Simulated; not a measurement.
Task: Valence configurations of the uranium ion U+ (all share [Rn]). All-electron calculation, Dirac Kohn-Sham, PBE, spin-unpolarised, spherical densities, finite nucleus; open shells fill j = l - 1/2 first; Fermi nuclear charge, rms radius 5.8571 fm. Program: a radial shooting solver on a logarithmic mesh with Libxc functionals. Order these by energy: 5f1 7s2 7p2; 5f3 6d0.5 7s1.5; 5f2 6d1 7s2; 5f3 6d1 7s1; 5f4 7s1; 5f3 6d2; 5f5; 5f3 7s1 7p1; 5f3 7s2; 5f4 6d1.

Result: From the lowest, in eV above it: 5f3 7s2 0.000; 5f3 6d0.5 7s1.5 0.451; 5f4 7s1 0.582; 5f3 6d1 7s1 0.967; 5f3 6d2 2.184; 5f4 6d1 2.185; 5f2 6d1 7s2 2.856; 5f3 7s1 7p1 3.400; 5f5 3.617; 5f1 7s2 7p2 17.864. NIST lists [Rn] 5f3 7s2 as the ground configuration; this level of theory agrees among the configurations tried. The energies are those of spherical spin-averaged densities, not of single terms.

Run times: 10 timed runs behind this took 0.26 to 0.3 s of wall time each (median 0.28 s), on one thread of Arm Neoverse N1. The hosts were shared with other jobs, which can slow a run.
